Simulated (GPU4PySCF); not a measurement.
Al2(mu-NH2)2(OMe)4 (C4H16Al2N2O4), SMILES [NH2][Al]([O]C)[O]C.[O]([Al]([O]C)[NH2])C (of the two monomers; the molecule is their bridged dimer), neutral, multiplicity 1.

The structure is a stationary point at B3LYP-D3(BJ)/def2-TZVP. The isomer is the one that the SMILES or the coordinates give; other isomers of the formula were not compared. One conformer was computed; it need not be the lowest.

Computed with TDA-PBE/def2-SVPD (GPU4PySCF).

Vertical excitations. Isolated molecule, no solvent.

Computed UV-visible absorptions:
| state | energy (eV) | λ (nm) | f | main pairs |
|---|---|---|---|---|
| S1 | 4.92 | 252 | 0.000 | HOMO→LUMO 100 % |
| S2 | 5.02 | 247 | 0.004 | HOMO−1→LUMO 100 % |
| S3 | 5.06 | 245 | 0.000 | HOMO−2→LUMO 100 % |
| S4 | 5.06 | 245 | 0.008 | HOMO−3→LUMO 100 % |
| S5 | 5.09 | 243 | 0.000 | HOMO−4→LUMO 100 % |
| S6 | 5.38 | 230 | 0.016 | HOMO−5→LUMO 100 % |
| S7 | 5.69 | 218 | 0.000 | HOMO−6→LUMO 100 % |
| S8 | 5.75 | 216 | 0.000 | HOMO−7→LUMO 100 % |
| S9 | 5.79 | 214 | 0.000 | HOMO→LUMO+1 99 % |
| S10 | 5.87 | 211 | 0.004 | HOMO→LUMO+2 95 % |
| S11 | 5.88 | 211 | 0.000 | HOMO−1→LUMO+1 99 % |
| S12 | 5.92 | 210 | 0.001 | HOMO−2→LUMO+1 96 % |
| T1 | 4.87 | 254 | 0 | HOMO→LUMO 100 % |
| T2 | 4.97 | 250 | 0 | HOMO−1→LUMO 100 % |
| T3 | 5.01 | 247 | 0 | HOMO−2→LUMO 100 % |
| T4 | 5.01 | 247 | 0 | HOMO−3→LUMO 100 % |
Triplets are in the Tamm–Dancoff approximation.
